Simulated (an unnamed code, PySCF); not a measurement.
Energy difference R1 + R2 → P1, each structure at its B3LYP-D3(BJ)/def2-TZVP stationary point, reached from a drawn start (curvature not checked).
R1: H2O (SMILES O), charge 0, multiplicity 1.
R2, H4O2 (SMILES O.O) (charge 0, multiplicity 1, Z-matrix in Å and degrees):
```
O
H 1 0.9635
H 1 0.9636 2 105.71
H 1 1.9313 2 109.29 3 117.25
O 4 0.9707 1 172.59 2 -57.79
H 5 0.9617 4 105.40 1 -179.70
```
P1, H6O3 (SMILES O.O.O) (charge 0, multiplicity 1):
```xyz
9

O     -0.986    -0.224     1.250
H     -1.170    -0.011     0.312
H     -1.475    -1.029     1.445
O      1.586     0.095     0.232
H      0.866    -0.110     0.862
H      2.204    -0.641     0.274
O     -0.612     0.362    -1.439
H     -0.727     1.242    -1.810
H      0.314     0.316    -1.125
```

P less R. No zero-point or thermal terms. One arrangement of each flexible species, with no search for the lowest. No counterpoise correction.

Codes used: unnamed code; PySCF for the D3/D4 terms. Each number belongs to the level named beside it.

### Question
What reaction energy does revPBE/def2-TZVPPD give?

### Answer
-0.32 eV

### Question
What reaction energy does r2SCAN-D4/def2-TZVPPD give?

### Answer
-0.52 eV

### Question
Give the reaction energy at the level B97M-V/def2-TZVPPD.

### Answer
-0.46 eV
